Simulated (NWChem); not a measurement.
```json
[
 {"": "A", "SMILES": "[CH3][Ti]([F])=[S]", "formula": "CH3FSTi", "geometry optimised at": "PBE0/def2-SVP"},
 {"": "B", "SMILES": "S[SiH2]C", "formula": "CH6SSi", "geometry optimised at": "PBE0/def2-SVP"},
 {"": "C", "SMILES": "CB(C)Br", "formula": "C2H6BBr", "geometry optimised at": "PBE0/def2-SVP"},
 {"": "D", "SMILES": "[OH][Al]([OH])[Br]", "formula": "AlH2O2Br", "geometry optimised at": "B3LYP/6-31G* (spherical d)"}
]
```

Question: Rank by dipole moment, lowest first, as NWChem gives it at B3LYP/3-21G. Flexible species stand in one conformer each, which need not be the lowest.

Answer: D (0.90 D), C (1.68 D), B (2.50 D), A (4.92 D)
